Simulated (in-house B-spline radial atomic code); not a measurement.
## Fr III (Fr2+): [Ar] (3d3/2)3 (3d5/2)6 4s2 4p6 4d10 4f14 5s2 5p6 5d10 6s2 6p6 (with a hole in an inner shell)

Computed with a B-spline radial code for spherical atoms: Dirac-Kohn-Sham relativistic LDA, spherical fractional occupations, Fermi nucleus of rms radius 5.6951 fm.

Z_r = [3n² - l(l+1)]/(2<r>); Z_e = n√(-2ε); the last column is Slater's effective charge. Values are occupation-weighted means over j. An effective charge above Z reflects the relativistic contraction of the inner shells.

```
shell  electrons   ε (eV)  <r> (bohr)     Z_r    Z_e  Slater
   1s          2  -100470     0.01488  100.81  85.93   86.70
   2s          2   -18488     0.06174   97.18  73.73   82.85
   2p          6   -15912     0.05665   88.27  68.40   82.85
   3s          2    -4622      0.1599   84.41  55.29   75.75
   3p          6  -3880.6      0.1619   77.22  50.67   75.75
   3d          9  -3077.4      0.1481   70.91  45.12   66.20
   4s          2  -1144.8      0.3488   68.82  36.69   60.10
   4p          6  -896.31      0.3708   62.03  32.47   60.10
   4d         10  -599.47      0.3868   54.29  26.55   48.85
   4f         14  -289.48      0.3873   46.48  18.45   37.45
   5s          2  -248.62       0.741   50.61  21.37   30.35
   5p          6  -172.52       0.829   44.03  17.80   30.35
   5d         10  -81.733      0.9997   34.51  12.25   16.85
   6s          2  -46.567       1.688   31.99  11.10   10.25
   6p          6  -29.089       2.063   25.69   8.77   10.25
```

The least bound orbital is 6p3/2 at -27.23 eV, and it is also the most diffuse (<r> = 2.14 bohr). The part-filled 3d shell lies below the filled 6p shell in orbital energy.

For the 1s electron the small component carries 11.1 % of the norm, the zero-frequency Breit interaction raises the level by 416.6 eV, self-energy by 277.3 eV, and vacuum polarisation lowers it by 63.78 eV.

The run behind this needed 1.2 s on one thread (processor not recorded).
